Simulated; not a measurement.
Input:

Input:
```yaml
crystal:
  periodic: [false, false, false]
  atoms:
    - {symbol: Se, position_ang: [0.04635993, 0.01112082, 0.51766267]}
    - {symbol: F, position_ang: [0.55151534, 1.05798314, -0.93005860]}
    - {symbol: F, position_ang: [-0.72665283, -1.09999510, -1.02555591]}
basis:
  gaussian:
    orbitals: STO-3G
total_charge: -1
magnetization: {spin_polarized: true, initial_magnetization: 1}
correlation: {method: fci, electrons: outside_noble_gas}
```

Q: Which total energy does the run end on?

A: -2569.42049 Eh (FCI/STO-3G). The basis has 28 functions.
